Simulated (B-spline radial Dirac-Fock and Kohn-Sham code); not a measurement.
Successive ionisation energies of meitnerium: Dirac-Fock against NIST

Method: Dirac-Fock energy differences between relaxed states, corrected for Breit and QED terms. Computed with a radial finite-basis atomic code. Each value is the difference of the configuration-average energies of two neighbouring ions in their tabulated ground configurations. The model has no electron correlation. NIST's values refer to the lowest levels; many for high charge states are themselves semi-empirical or theoretical. Where a p, d or f shell is open in either ion the computed value averages over both j values and all terms, while the table refers to the lowest levels; that difference holds spin-orbit splitting (largest in heavy or highly charged ions), term energies where several electrons share open shells, and correlation, and it can reach 10 % or more.

```csv
ion,configuration,computed (eV),NIST (eV),kind,NIST − computed (eV)
Mt⁷⁺,[Rn] 5f14 6d2,91.97,94 ± 2.1,theoretical,+2.03
Mt⁸⁺,[Rn] 5f14 6d1,106.7,109 ± 2.2,theoretical,+2.30
Mt³¹⁺,[Xe] 4f14 5d10,1047.1,1035 ± 4,theoretical,-12.09
Mt³²⁺,[Xe] 4f14 5d9,1086.7,1072 ± 4,theoretical,-14.73
Mt³³⁺,[Xe] 4f14 5d8,1126.7,1112 ± 5,theoretical,-14.75
Mt³⁴⁺,[Xe] 4f14 5d7,1167.2,1154 ± 5,theoretical,-13.15
Mt³⁵⁺,[Xe] 4f14 5d6,1207.9,1195 ± 5,theoretical,-12.94
Mt³⁶⁺,[Xe] 4f14 5d5,1249.1,1234 ± 5,theoretical,-15.10
Mt³⁷⁺,[Xe] 4f14 5d4,1290.6,1311 ± 4,theoretical,+20.37
Mt³⁸⁺,[Xe] 4f14 5d3,1332.5,1352 ± 4,theoretical,+19.46
Mt³⁹⁺,[Xe] 4f14 5d2,1374.8,1397 ± 4,theoretical,+22.17
Mt⁶³⁺,[Kr] 4d10,4516.5,4464 ± 19,theoretical,-52.49
Mt⁶⁴⁺,[Kr] 4d9,4608.5,4551 ± 24,theoretical,-57.53
Mt⁶⁵⁺,[Kr] 4d8,4701.2,4640 ± 30,theoretical,-61.20
Mt⁶⁶⁺,[Kr] 4d7,4794.5,4740 ± 40,theoretical,-54.51
Mt⁶⁷⁺,[Kr] 4d6,4888.4,4830 ± 40,theoretical,-58.44
```
